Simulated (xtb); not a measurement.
xtb input (GFN2-xTB):

```bash
xtb mol.xyz --gfn 2 --ohess tight --chrg -1 --uhf 0
```
mol.xyz:
```
13

C     -1.26837541     0.14445616     0.17845416
C     -0.36058221    -1.11550190     0.11193674
C      0.85475943    -0.16701578     0.28784528
C     -0.09839811     0.97044683    -0.24084537
N      1.83697426    -0.45630843    -0.67852324
H     -1.62826052     0.40414743     1.27816094
H     -2.17096642     0.17321691    -0.41805706
H     -0.44113793    -1.58796841    -0.89956389
H     -0.52382754    -1.82166677     0.84443901
H      1.13349879     0.04139627     1.34988460
H      0.01195262     1.98094465     0.20987239
H     -0.06514048     1.14284443    -1.31545183
H      2.61614039     0.25949937    -0.74433145
```

Output:

```
           -------------------------------------------------
          |                Calculation Setup                |
           -------------------------------------------------

           -------------------------------------------------
          |                 G F N 2 - x T B                 |
           -------------------------------------------------

        Reference                      10.1021/acs.jctc.8b01176
      * Hamiltonian:
        H0-scaling (s, p, d)           1.850000    2.230000    2.230000
        zeta-weighting                 0.500000
      * Dispersion:
        s8                             2.700000
        a1                             0.520000
        a2                             5.000000
        s9                             5.000000
      * Repulsion:
        kExp                           1.500000    1.000000
        rExp                           1.000000
      * Coulomb:
        alpha                          2.000000
        third order                    shell-resolved
        anisotropic                    true
        a3                             3.000000
        a5                             4.000000
        cn-shift                       1.200000
        cn-exp                         4.000000
        max-rad                        5.000000

          ...................................................
          :                      SETUP                      :
          :.................................................:
          :  # basis functions                  28          :
          :  # atomic orbitals                  28          :
          :  # shells                           18          :
          :  # electrons                        30          :
          :  max. iterations                   250          :
          :  Hamiltonian                  GFN2-xTB          :
          :  restarted?                      false          :
          :  GBSA solvation                  false          :
          :  PC potential                    false          :
          :  electronic temp.          300.0000000     K    :
          :  accuracy                    1.0000000          :
          :  -> integral cutoff          0.2500000E+02      :
          :  -> integral neglect         0.1000000E-07      :
          :  -> SCF convergence          0.1000000E-05 Eh   :
          :  -> wf. convergence          0.1000000E-03 e    :
          :  Broyden damping             0.4000000          :
          :  net charge                         -1          :
          :  unpaired electrons                  0          :
          ...................................................

 iter      E             dE          RMSdq      gap      omega  full diag
   1    -15.7316342 -0.157316E+02  0.333E+00    8.86       0.0  T
   2    -15.8205432 -0.889090E-01  0.193E+00    6.16       1.0  T
   3    -15.8215695 -0.102633E-02  0.112E+00    6.08       1.0  T
   4    -15.8216839 -0.114414E-03  0.138E-01    5.71       1.0  T
   5    -15.8217894 -0.105491E-03  0.625E-02    5.75       1.0  T
   6    -15.8217912 -0.176573E-05  0.961E-03    5.79       2.9  T
[...]
     2   6 C        9   1 H                                       1.0951118
     3   6 C       10   1 H                                       1.1423303
     4   6 C       11   1 H                                       1.0944503
     4   6 C       12   1 H                                       1.0891261

 * 3 distinct bonds (by element types)

   Z      Z             #   av. dist./Å        max./Å        min./Å
   1 H    6 C           7     1.1004783     1.1423303     1.0889599
   6 C    6 C           2     1.5261558     1.5273631     1.5249484
   6 C    7 N           1     1.3513931     1.3513931     1.3513931

           -------------------------------------------------
          |               Frequency Printout                |
           -------------------------------------------------
 projected vibrational frequencies (cm⁻¹)
eigval :       -0.00    -0.00    -0.00     0.00     0.00     0.00
eigval :      135.98   353.95   406.90   447.88   598.69   618.46
eigval :      760.06   813.84   915.86   938.36  1013.61  1037.17
eigval :     1044.91  1118.60  1184.78  1196.87  1204.92  1227.58
eigval :     1263.81  1275.12  1278.07  1425.42  1474.21  1480.87
eigval :     1507.59  2241.70  2854.57  2891.35  2896.09  2926.53
eigval :     2983.28  2997.22  3116.90
 reduced masses (amu)
   1: 10.22   2: 11.39   3:  9.61   4: 10.09   5: 10.86   6: 10.02   7:  6.67   8:  8.86
Molecule has no symmetry elements
It seems to be the C1 point group
   9:  5.13  10:  6.60  11:  9.42  12:  8.35  13:  3.69  14:  4.03  15:  7.36  16:  2.84
  17:  5.11  18:  7.48  19:  6.01  20:  6.96  21:  2.43  22:  4.71  23:  4.52  24:  5.59
  25:  4.04  26:  4.27  27:  8.58  28:  5.34  29:  2.07  30:  1.99  31:  2.24  32:  1.57
  33:  1.85  34:  1.78  35:  1.72  36:  1.66  37:  1.72  38:  1.71  39:  1.85
 IR intensities (km·mol⁻¹)
   1:  6.72   2: 18.60   3:  4.75   4:  7.64   5: 15.51   6:  7.57   7:  0.85   8: 31.62
   9: 55.34  10: 60.59  11:214.25  12: 11.49  13:  7.11  14:  8.38  15:  6.52  16: 18.01
  17: 40.00  18:  4.87  19:  4.95  20:  6.75  21: 29.70  22:  0.96  23: 41.27  24: 48.62
  25: 23.26  26:153.51  27:195.70  28:159.60  29: 10.86  30: 17.72  31:  2.00  32:536.89
  33:160.97  34:232.10  35: 95.84  36:200.28  37: 98.44  38:114.65  39:378.35
 Raman intensities (Ä⁴*amu⁻¹)
   1:  0.00   2:  0.00   3:  0.00   4:  0.00   5:  0.00   6:  0.00   7:  0.00   8:  0.00
   9:  0.00  10:  0.00  11:  0.00  12:  0.00  13:  0.00  14:  0.00  15:  0.00  16:  0.00
  17:  0.00  18:  0.00  19:  0.00  20:  0.00  21:  0.00  22:  0.00  23:  0.00  24:  0.00
  25:  0.00  26:  0.00  27:  0.00  28:  0.00  29:  0.00  30:  0.00  31:  0.00  32:  0.00
  33:  0.00  34:  0.00  35:  0.00  36:  0.00  37:  0.00  38:  0.00  39:  0.00
 output can be read by thermo (or use thermo option).
 writing <g98.out> molden fake output.
 recommended (thermochemical) frequency scaling factor: 1.0
           -------------------------------------------------
          |             Thermodynamic Functions             |
           -------------------------------------------------

c1  symmetry found (for desy threshold:  0.10E+00) used in thermo

          ...................................................
          :                      SETUP                      :
          :.................................................:
          :  # frequencies                          33      :
          :  # imaginary freq.                       0      :
          :  linear?                             false      :
          :  only rotor calc.                    false      :
          :  symmetry                               c1      :
          :  rotational number                       1      :
          :  scaling factor                  1.0000000      :
          :  rotor cutoff                   50.0000000 cm⁻¹ :
          :  imag. cutoff                  -20.0000000 cm⁻¹ :
          :.................................................:

    mode    ω/cm⁻¹     T·S(HO)/kcal·mol⁻¹    T·S(FR)/kcal·mol⁻¹   T·S(vib)
   ------------------------------------------------------------------------
       1    135.98    -0.85262 ( 98.20%)    -0.75981 (  1.80%)    -0.85095
   ------------------------------------------------------------------------

   temp. (K)  partition function   enthalpy   heat capacity  entropy
                                   cal/mol     cal/K/mol   cal/K/mol   J/K/mol
 298.15  VIB   4.18                 1514.904     13.524      7.918
         ROT  0.695E+05              888.752      2.981     25.137
         INT  0.290E+06             2403.656     16.505     33.055
         TR   0.568E+27             1481.254      4.968     38.642
         TOT                        3884.9104    21.4728    71.6972   299.9812

       T/K    H(0)-H(T)+PV         H(T)/Eh          T*S/Eh         G(T)/Eh
   ------------------------------------------------------------------------
    298.15    0.619100E-02    0.114703E+00    0.340657E-01    0.806371E-01
   ------------------------------------------------------------------------

         :::::::::::::::::::::::::::::::::::::::::::::::::::::
         ::                  THERMODYNAMIC                  ::
         :::::::::::::::::::::::::::::::::::::::::::::::::::::
         :: total free energy         -15.577864426113 Eh   ::
         ::.................................................::
         :: total energy              -15.658501554417 Eh   ::
         :: zero point energy           0.108511790766 Eh   ::
         :: G(RRHO) w/o ZPVE           -0.027874662461 Eh   ::
Note: The following floating-point exceptions are signalling: IEEE_UNDERFLOW_FLAG IEEE_DENORMAL
normal termination of xtb
         :: G(RRHO) contrib.            0.080637128304 Eh   ::
         :::::::::::::::::::::::::::::::::::::::::::::::::::::

optimized geometry written to: xtbopt.xyz

           -------------------------------------------------
          | TOTAL ENERGY              -15.658501554417 Eh   |
          | TOTAL ENTHALPY            -15.543798764838 Eh   |
          | TOTAL FREE ENERGY         -15.577864426113 Eh   |
          | GRADIENT NORM               0.000501779284 Eh/α |
          | HOMO-LUMO GAP               6.160049428725 eV   |
           -------------------------------------------------

------------------------------------------------------------------------
------------------------------------------------------------------------
 total:
 SCF:
 ANC optimizer:
 analytical hessian:
```

It need not be the lowest isomer of its formula. Whether it binds its extra electron was not tested at this geometry.
